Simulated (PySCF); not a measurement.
Highest harmonic wavenumber (cm⁻¹) of eight molecules of H, C, N, O, S and their like: PBE-D3(BJ) beside B3LYP-D3(BJ), computed with PySCF for isolated molecules in the bases named; differences from unrounded values. The eight are the first of their class met in an unordered collection, after screening for sound electronic states; none was chosen by its value. Each level has its own optimised geometry.

```
molecule                                               basis  B3LYP-D3(BJ)  PBE-D3(BJ)  difference
--------------------------------------------------  --------  ------------  ----------  ----------
methylselanylethene (C₃H₆Se), SMILES [Se](C)C=C     def2-SVP          3229        3172         -57
C4H9N, SMILES C=CN(C)C                              def2-SVP          3258        3201         -58
C5H6Se, SMILES C1(=C[Se]C1)C=C                      def2-SVP          3240         ___         ___
2-methylprop-2-en-1-amine (C4H9N), SMILES C=C(C)CN  def2-SVP          3569        3492         -78
C₆H₆O, SMILES C=C=C1C=COC1                          def2-SVP          3269         ___         ___
C4H8S, SMILES C[C@H]1CCS1                           def2-SVP          3127        3066         -61
C3H8O, SMILES COCC                                  def2-SVP          3122        3071         -52
3-methylidenefuran (C5H6O), SMILES C=C1C=COC1       def2-SVP          3258         ___         ___
```

Q: Fill in the missing entries. (An estimate is asked for; the answer gives what the named calculation found.)

A: 
- C₆H₆O, SMILES C=C=C1C=COC1, PBE-D3(BJ): 3207
- C₆H₆O, SMILES C=C=C1C=COC1, difference: -62
- 3-methylidenefuran (C5H6O), SMILES C=C1C=COC1, PBE-D3(BJ): 3195
- 3-methylidenefuran (C5H6O), SMILES C=C1C=COC1, difference: -63
- C5H6Se, SMILES C1(=C[Se]C1)C=C, PBE-D3(BJ): 3180
- C5H6Se, SMILES C1(=C[Se]C1)C=C, difference: -60

PBE-D3(BJ) lies below B3LYP-D3(BJ) in 8 and above it in 0 of the eight; the mean signed difference is -61 and the largest -78 cm⁻¹.
